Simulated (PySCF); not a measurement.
How the electrostatic solvation energy scales with the dielectric constant

System: C4H8BN, singlet, geometry from GFN2-xTB. Level: PBE0/6-31G (PySCF). Sums are taken with unrounded values, so a last digit can differ.

IEF-PCM at a fixed geometry gives E(solvent) - E(gas) = -4.78 kcal/mol in water (ε = 78.3553). Other solvents: 2-propanol (ε = 19.264), tetrahydrofuran (ε = 7.4257), chloroform (ε = 4.7113).

Estimate the other solvents by scaling with f(ε) = (ε - 1)/(2ε + 1) (Onsager, for a dipole).

f = 0.4905 for water; each estimate is -4.78 × f(ε)/0.4905.
| solvent | f(ε) | estimate (kcal/mol) | IEF-PCM run (kcal/mol) |
|---|---|---|---|
| 2-propanol | 0.4621 | -4.50 | -4.45 |
| tetrahydrofuran | 0.4054 | -3.95 | -3.82 |
| chloroform | 0.3561 | -3.47 | -3.29 |
The scaling leaves out higher multipoles, the cavity's shape and the solute's polarisation. Cavity and dispersion terms are in neither column.
